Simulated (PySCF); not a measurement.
**Telling isomers of C7H7OPS apart by NMR**

Computed data (PySCF 2.14): geometry: PBE0-D3(BJ)/def2-SVP, PBE0/pcSseg-1 with gauge-including orbitals. Single conformer, rapidly exchanging positions averaged, no solvent, no relativistic terms.

Shifts are taken against calculated references (same method and geometry level): 1H (31.27 ppm), 13C (184.41 ppm) against TMS. Splittings of carbon signals by F and P are missing where no couplings were computed. Where no couplings were computed, multiplicities follow the n + 1 count of equivalent neighbours, and m marks all less simple cases (inequivalent or close neighbours, rings, F or P nearby). Shifts are as computed. Against solution values, carbons near 30 ppm lie about +2 ppm off and those near 130 ppm about +5 ppm; carbons on S a further +3 ppm (rms about the fit 1.9 ppm; single classes can miss by 10 ppm). Of 1328 compounds with measured shifts, 309 miss one by over three times the rms of a fit or turn the order of signals round; such compounds aren't used in these exercises. Signals without a measured value on file couldn't be tested in this way; 1H shifts scatter by 0.2 ppm about their fit, and single ones miss by 0.5 ppm.

Tabulate the signals of `CSc1cccpc1C=O`, `CSc1ccc(C=O)pc1` and their relative energies.

## Answers


```json
{"SMILES": "CSc1cccpc1C=O", "carbon types": "2×C 4×CH 1×CH3", "δC": "190.2, 163.4, 159.9, 159.9, 141.5, 127.3, 16.7", "δH": "10.82 (m, 1H), 8.69 (m, 1H), 7.78 (m, 1H), 6.95 (m, 1H), 2.34 (s, 3H)", "E rel. (kcal/mol)": "4.3"}
{"SMILES": "CSc1ccc(C=O)pc1", "carbon types": "2×C 4×CH 1×CH3", "δC": "193.9, 164.1, 162.1, 159.4, 146.7, 125.3, 17.3", "δH": "9.82 (m, 1H), 8.89 (m, 1H), 7.87 (m, 1H), 6.99 (m, 1H), 2.34 (s, 3H)", "E rel. (kcal/mol)": "0.0"}
```

Energies are electronic energies at PBE0/pcSseg-1 on these geometries, without zero-point or thermal terms, each for the one conformer computed, which needn't be the lowest.

Time and hardware: two timed runs behind this (PBE0/pcSseg-1 NMR shielding; inputs of 17 atoms) needed 49 s of wall time each, on one thread of Arm Neoverse V1 or Arm Neoverse V2. The hosts were shared with other jobs, which can slow a run.
